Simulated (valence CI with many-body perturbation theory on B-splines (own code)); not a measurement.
## E1 transitions of Bh75+

Method: configuration interaction combined with many-body perturbation theory (CI+MBPT): four valence electrons over a frozen Dirac-Fock core [Ar] 3d10, radial functions for each j: 11 s, 11 p, 9 d, 7 f, 5 g, 2 h, 1 i, with the one-electron correlation potential Σ1 (screened to all orders), the two-electron term Σ2, the three-electron term Σ3, Breit, model QED; selected single and double excitations, second order for the rest (own B-spline code, finite nucleus).

The last digits are not significant, and no measured levels were compared; by estimate large intervals hold to a few tenths of a per cent, small ones and those within an open d or f shell to about a per cent.

Lines 151 to 200 of 268 in falling wavelength, among levels below 2152.2 eV, chosen from the strongest by gf and those to the six lowest levels. Wavelengths and rates use the calculated energies. Electric multipoles are in the length gauge, E1 and E2 with the static RPA response of the core. Weak lines are less certain than strong ones. Lines between different terms over intervals too small for the method are left out, as are lines whose strength nearly cancels. The highest levels of a list are the least certain.

Levels are named by their leading jj configuration (3d3/2^4 stands for four electrons in 3d with j = 3/2), which in mixed levels can hold well under half, so a name can repeat and another be missing. Letters in brackets count levels of one name in rising energy.

| λ vac (nm) | Upper | Lower | A (s⁻¹) | S (a.u.) with core polarisation | S without |
| --- | --- | --- | --- | --- | --- |
| 1.337 | (4s 4p1/2 4p3/2 4d5/2) J=3 [c] | (4s^2 4p1/2 4d5/2) J=3 | 5.12e+11 | 4.23e-03 | 4.43e-03 |
| 1.336 | (4p1/2^2 4p3/2 4d3/2) J=2 | (4s 4p1/2^2 4d3/2) J=2 | 2.82e+12 | 1.66e-02 | 1.73e-02 |
| 1.334 | (4s 4p1/2 4p3/2 4d5/2) J=3 [c] | (4s^2 4p1/2 4d5/2) J=2 | 1.65e+13 | 1.36e-01 | 1.42e-01 |
| 1.333 | (4s 4p1/2 4p3/2 4d5/2) J=4 [c] | (4s^2 4p1/2 4d5/2) J=3 | 9.46e+12 | 9.95e-02 | 1.04e-01 |
| 1.330 | (4s 4p1/2 4p3/2^2) J=0 | (4s^2 4p1/2 4p3/2) J=1 | 8.22e+12 | 9.55e-03 | 9.97e-03 |
| 1.327 | (4s 4p1/2 4p3/2 4d5/2) J=1 [b] | (4s^2 4p1/2 4d5/2) J=2 | 6.36e+12 | 2.20e-02 | 2.30e-02 |
| 1.327 | (4s 4p1/2 4p3/2 4d3/2) J=1 [d] | (4s^2 4p1/2 4d3/2) J=1 | 1.02e+13 | 3.54e-02 | 3.69e-02 |
| 1.326 | (4p1/2^2 4p3/2 4d3/2) J=2 | (4s 4p1/2^2 4d3/2) J=1 | 3.53e+12 | 2.03e-02 | 2.12e-02 |
| 1.325 | (4s 4p1/2 4p3/2 4d3/2) J=2 [b] | (4s^2 4p1/2 4d3/2) J=2 | 1.07e+13 | 6.16e-02 | 6.44e-02 |
| 1.324 | (4s 4p1/2 4p3/2 4d3/2) J=2 [d] | (4s^2 4p1/2 4d3/2) J=1 | 1.96e+13 | 1.12e-01 | 1.17e-01 |
| 1.323 | (4p1/2^2 4p3/2^2) J=0 | (4s 4p1/2^2 4p3/2) J=1 | 1.47e+13 | 1.68e-02 | 1.76e-02 |
| 1.321 | (4p1/2^2 4p3/2 4d3/2) J=1 | (4s 4p1/2^2 4d3/2) J=2 | 2.24e+12 | 7.63e-03 | 7.97e-03 |
| 1.320 | (4s 4p1/2 4p3/2 4d3/2) J=0 [b] | (4s^2 4p1/2 4d3/2) J=1 | 1.34e+13 | 1.53e-02 | 1.59e-02 |
| 1.319 | (4s 4p1/2 4p3/2^2) J=1 [a] | (4s^2 4p1/2 4p3/2) J=2 | 5.29e+11 | 1.80e-03 | 1.88e-03 |
| 1.319 | (4p1/2^2 4p3/2 4d3/2) J=3 | (4s 4p1/2^2 4d3/2) J=2 | 1.25e+13 | 9.94e-02 | 1.04e-01 |
| 1.319 | (4s 4p1/2^2 4p3/2) J=1 | (4s^2 4p1/2^2) J=0 | 1.07e+13 | 3.65e-02 | 3.81e-02 |
| 1.319 | (4s 4p1/2 4p3/2 4d3/2) J=3 [b] | (4s^2 4p1/2 4d3/2) J=2 | 8.92e+12 | 7.06e-02 | 7.38e-02 |
| 1.317 | (4p1/2^2 4p3/2 4d3/2) J=0 | (4s 4p1/2^2 4d3/2) J=1 | 7.91e+12 | 8.92e-03 | 9.31e-03 |
| 1.317 | (4s 4p1/2 4p3/2^2) J=2 [b] | (4s^2 4p1/2 4p3/2) J=2 | 1.85e+13 | 1.05e-01 | 1.09e-01 |
| 1.316 | (4s 4p1/2 4p3/2 4d3/2) J=1 [b] | (4s^2 4p1/2 4d3/2) J=2 | 9.34e+12 | 3.15e-02 | 3.29e-02 |
| 1.314 | (4s 4p1/2 4p3/2^2) J=1 [b] | (4s^2 4p1/2 4p3/2) J=2 | 1.72e+13 | 5.77e-02 | 6.03e-02 |
| 1.313 | (4s 4p1/2 4p3/2 4d3/2) J=2 [c] | (4s^2 4p1/2 4d3/2) J=2 | 1.62e+12 | 9.07e-03 | 9.47e-03 |
| 1.313 | (4s 4p1/2 4p3/2 4d5/2) J=2 [c] | (4s^2 4p1/2 4d5/2) J=3 | 1.10e+13 | 6.13e-02 | 6.41e-02 |
| 1.312 | (4s 4p1/2 4p3/2 4d5/2) J=1 [c] | (4s^2 4p1/2 4d5/2) J=2 | 5.89e+12 | 1.97e-02 | 2.06e-02 |
| 1.311 | (4s 4p1/2 4p3/2 4d3/2) J=1 [c] | (4s^2 4p1/2 4d3/2) J=2 | 1.10e+13 | 3.68e-02 | 3.85e-02 |
| 1.311 | (4s 4p1/2 4p3/2 4d3/2) J=3 [c] | (4s^2 4p1/2 4d3/2) J=2 | 1.13e+13 | 8.82e-02 | 9.22e-02 |
| 1.311 | (4p1/2^2 4p3/2 4d3/2) J=1 | (4s 4p1/2^2 4d3/2) J=1 | 7.32e+12 | 2.44e-02 | 2.55e-02 |
| 1.311 | (4p1/2^2 4p3/2^2) J=2 | (4s 4p1/2^2 4p3/2) J=2 | 6.68e+12 | 3.71e-02 | 3.87e-02 |
| 1.310 | (4s 4p1/2 4p3/2 4d5/2) J=3 [d] | (4s^2 4p1/2 4d5/2) J=3 | 1.19e+13 | 9.23e-02 | 9.64e-02 |
| 1.310 | (4s 4p1/2 4p3/2^2) J=1 [a] | (4s^2 4p1/2 4p3/2) J=1 | 1.40e+13 | 4.67e-02 | 4.88e-02 |
| 1.309 | (4s 4p1/2 4p3/2 4d5/2) J=2 [c] | (4s^2 4p1/2 4d5/2) J=2 | 1.52e+12 | 8.40e-03 | 8.77e-03 |
| 1.308 | (4s 4p1/2 4p3/2^2) J=2 [b] | (4s^2 4p1/2 4p3/2) J=1 | 2.10e+11 | 1.16e-03 | 1.21e-03 |
| 1.306 | (4s 4p1/2 4p3/2 4d5/2) J=2 [d] | (4s^2 4p1/2 4d5/2) J=3 | 5.06e+12 | 2.78e-02 | 2.91e-02 |
| 1.304 | (4s 4p1/2 4p3/2^2) J=1 [b] | (4s^2 4p1/2 4p3/2) J=1 | 6.76e+12 | 2.22e-02 | 2.32e-02 |
| 1.303 | (4s 4p1/2 4p3/2 4d5/2) J=2 [d] | (4s^2 4p1/2 4d5/2) J=2 | 9.83e+12 | 5.37e-02 | 5.60e-02 |
| 1.292 | (4s 4p1/2 4p3/2 4d3/2) J=1 [a] | (4s 4p1/2^2 4p3/2) J=1 | 8.19e+07 | 2.62e-07 | 2.70e-07 |
| 1.292 | (4s 4p1/2 4p3/2 4d3/2) J=0 [a] | (4s 4p1/2^2 4p3/2) J=1 | 2.21e+12 | 2.36e-03 | 2.46e-03 |
| 1.291 | (4s 4p1/2 4p3/2 4d3/2) J=2 [a] | (4s 4p1/2^2 4p3/2) J=1 | 1.02e+12 | 5.40e-03 | 5.64e-03 |
| 1.287 | (4s 4p1/2^2 4f7/2) J=3 | (4s^2 4p1/2 4p3/2) J=2 | 7.76e+08 | 5.71e-06 | 6.01e-06 |
| 1.281 | (4s 4p1/2 4p3/2 4d3/2) J=1 [d] | (4s^2 4p1/2 4d3/2) J=2 | 2.74e+11 | 8.52e-04 | 8.90e-04 |
| 1.278 | (4s 4p1/2 4p3/2 4d3/2) J=2 [d] | (4s^2 4p1/2 4d3/2) J=2 | 2.83e+12 | 1.46e-02 | 1.52e-02 |
| 1.262 | (4s 4p1/2 4p3/2 4d3/2) J=1 [a] | (4s 4p1/2^2 4p3/2) J=2 | 2.44e+11 | 7.27e-04 | 7.61e-04 |
| 1.260 | (4s 4p1/2 4p3/2 4d3/2) J=2 [a] | (4s 4p1/2^2 4p3/2) J=2 | 1.85e+12 | 9.13e-03 | 9.54e-03 |
| 1.254 | (4s 4p1/2 4p3/2 4d3/2) J=3 [a] | (4s 4p1/2^2 4p3/2) J=2 | 3.85e+11 | 2.62e-03 | 2.75e-03 |
| 1.250 | (4s 4p1/2 4p3/2 4d3/2) J=2 [b] | (4s 4p1/2^2 4p3/2) J=1 | 2.91e+11 | 1.40e-03 | 1.47e-03 |
| 1.242 | (4s 4p1/2 4p3/2 4d3/2) J=1 [b] | (4s 4p1/2^2 4p3/2) J=1 | 8.23e+11 | 2.34e-03 | 2.45e-03 |
| 1.239 | (4s 4p1/2 4p3/2 4d3/2) J=2 [c] | (4s 4p1/2^2 4p3/2) J=1 | 1.06e+11 | 5.00e-04 | 5.20e-04 |
| 1.237 | (4s 4p1/2 4p3/2 4d3/2) J=1 [c] | (4s 4p1/2^2 4p3/2) J=1 | 4.43e+09 | 1.24e-05 | 1.30e-05 |
| 1.231 | (4s^2 4d3/2^2) J=2 | (4s^2 4p1/2 4d3/2) J=1 | 2.95e+13 | 1.36e-01 | 1.42e-01 |
| 1.222 | (4s 4p1/2 4p3/2 4d3/2) J=2 [b] | (4s 4p1/2^2 4p3/2) J=2 | 3.40e+12 | 1.53e-02 | 1.60e-02 |

The calculation behind this took 5.2 min on one thread of Intel Xeon Platinum 8488C (Sapphire Rapids). The host was shared with other jobs.
